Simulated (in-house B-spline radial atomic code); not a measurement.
The outermost shell (largest non-relativistic mean radius) with and without relativity; Dirac values are averaged over j. Computed with an all-electron radial atomic-structure program (B-spline basis): non-relativistic Hartree-Fock and Dirac-Hartree-Fock, averages of the configuration (point nuclei without relativity, finite nuclei with it).

```json
{"ion": "Au5+", "configuration": "[Xe] 4f14 5d6", "outermost shell": "5d", "radius non-relativistic (bohr)": "1.3221", "radius Dirac (bohr)": "1.335", "radius change (%)": "0.97736", "level non-relativistic (eV)": "-79.509", "level Dirac (eV)": "-77.719", "spin-orbit splitting (eV)": "2.1007"}
{"ion": "Hg5+", "configuration": "[Xe] 4f14 5d7", "outermost shell": "5d", "radius non-relativistic (bohr)": "1.2819", "radius Dirac (bohr)": "1.2939", "radius change (%)": "0.93594", "level non-relativistic (eV)": "-82.467", "level Dirac (eV)": "-80.611", "spin-orbit splitting (eV)": "2.3716"}
{"ion": "Tl5+", "configuration": "[Xe] 4f14 5d8", "outermost shell": "5d", "radius non-relativistic (bohr)": "1.2445", "radius Dirac (bohr)": "1.2556", "radius change (%)": "0.89603", "level non-relativistic (eV)": "-85.433", "level Dirac (eV)": "-83.51", "spin-orbit splitting (eV)": "2.6625"}
{"ion": "Pb5+", "configuration": "[Xe] 4f14 5d9", "outermost shell": "5d", "radius non-relativistic (bohr)": "1.2094", "radius Dirac (bohr)": "1.2197", "radius change (%)": "0.85753", "level non-relativistic (eV)": "-88.409", "level Dirac (eV)": "-86.417", "spin-orbit splitting (eV)": "2.9744"}
{"ion": "Bi5+", "configuration": "[Xe] 4f14 5d10", "outermost shell": "5d", "radius non-relativistic (bohr)": "1.1768", "radius Dirac (bohr)": "1.1864", "radius change (%)": "0.82029", "level non-relativistic (eV)": "-91.394", "level Dirac (eV)": "-89.333", "spin-orbit splitting (eV)": "3.3084"}
{"ion": "Po5+", "configuration": "[Xe] 4f14 5d10 6s1", "outermost shell": "6s", "radius non-relativistic (bohr)": "2.0656", "radius Dirac (bohr)": "1.8661", "radius change (%)": "-9.6574", "level non-relativistic (eV)": "-62.177", "level Dirac (eV)": "-69.417", "spin-orbit splitting (eV)": "-"}
{"ion": "At5+", "configuration": "[Xe] 4f14 5d10 6s2", "outermost shell": "6s", "radius non-relativistic (bohr)": "1.9962", "radius Dirac (bohr)": "1.8039", "radius change (%)": "-9.633", "level non-relativistic (eV)": "-64.751", "level Dirac (eV)": "-72.272", "spin-orbit splitting (eV)": "-"}
{"ion": "Rn5+", "configuration": "[Xe] 4f14 5d10 6s2 6p1", "outermost shell": "6p", "radius non-relativistic (bohr)": "2.1143", "radius Dirac (bohr)": "2.0372", "radius change (%)": "-3.6499", "level non-relativistic (eV)": "-58.874", "level Dirac (eV)": "-60.666", "spin-orbit splitting (eV)": "5.6301"}
{"ion": "Fr5+", "configuration": "[Xe] 4f14 5d10 6s2 6p2", "outermost shell": "6p", "radius non-relativistic (bohr)": "2.0351", "radius Dirac (bohr)": "1.9606", "radius change (%)": "-3.6604", "level non-relativistic (eV)": "-61.873", "level Dirac (eV)": "-63.783", "spin-orbit splitting (eV)": "6.4688"}
{"ion": "Ra5+", "configuration": "[Xe] 4f14 5d10 6s2 6p3", "outermost shell": "6p", "radius non-relativistic (bohr)": "1.9627", "radius Dirac (bohr)": "1.8904", "radius change (%)": "-3.6809", "level non-relativistic (eV)": "-64.888", "level Dirac (eV)": "-66.927", "spin-orbit splitting (eV)": "7.3803"}
{"ion": "Ac5+", "configuration": "[Xe] 4f14 5d10 6s2 6p4", "outermost shell": "6p", "radius non-relativistic (bohr)": "1.8962", "radius Dirac (bohr)": "1.8259", "radius change (%)": "-3.7093", "level non-relativistic (eV)": "-67.922", "level Dirac (eV)": "-70.102", "spin-orbit splitting (eV)": "8.3687"}
{"ion": "Th5+", "configuration": "[Xe] 4f14 5d10 6s2 6p5", "outermost shell": "6p", "radius non-relativistic (bohr)": "1.8349", "radius Dirac (bohr)": "1.7662", "radius change (%)": "-3.7445", "level non-relativistic (eV)": "-70.978", "level Dirac (eV)": "-73.31", "spin-orbit splitting (eV)": "9.4377"}
{"ion": "Pa5+", "configuration": "[Xe] 4f14 5d10 6s2 6p6", "outermost shell": "6p", "radius non-relativistic (bohr)": "1.7791", "radius Dirac (bohr)": "1.7119", "radius change (%)": "-3.7821", "level non-relativistic (eV)": "-74.054", "level Dirac (eV)": "-76.552", "spin-orbit splitting (eV)": "10.594"}
{"ion": "U5+", "configuration": "[Rn] 5f1", "outermost shell": "6p", "radius non-relativistic (bohr)": "1.7474", "radius Dirac (bohr)": "1.6754", "radius change (%)": "-4.1203", "level non-relativistic (eV)": "-75.509", "level Dirac (eV)": "-78.475", "spin-orbit splitting (eV)": "11.431"}
{"ion": "Np5+", "configuration": "[Rn] 5f2", "outermost shell": "6p", "radius non-relativistic (bohr)": "1.718", "radius Dirac (bohr)": "1.6417", "radius change (%)": "-4.4399", "level non-relativistic (eV)": "-76.892", "level Dirac (eV)": "-80.313", "spin-orbit splitting (eV)": "12.299"}
```

Timing: 30 timed runs behind this took 0.07 to 1.8 s of wall time each (median 0.64 s), on one thread (processor not recorded).
